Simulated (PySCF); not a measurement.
Ga(H)(OH)2(OH2) (GaH5O3), SMILES O.[OH][GaH][OH] (of its parts, which are bonded in the computed structure), neutral, multiplicity 1.

Coordinates come from a PBE0-D3(BJ)/def2-SVP optimisation. The structure was generated by enumeration; whether it is a known compound was not checked. Other conformers were not sampled.

Method: B3LYP/def2-TZVP run with PySCF.

Isolated molecule, no solvent.

```yaml
total_energy: -2153.76752 hartree
point_group: Cs
highest_occupied_level: -7.97 eV
lowest_empty_level: -0.08 eV
orbital_gap: 7.89 eV
dipole_moment: 0.97 D
quadrupole, principal values (traceless, Buckingham form, about the centre of nuclear charge): -10.60, 5.05, 5.54 D·Å
mean_static_polarisability: 41.3 bohr³ (6.12 Å³)
polarisability_principal_values: 36.5, 43.6, 43.8 bohr³
```
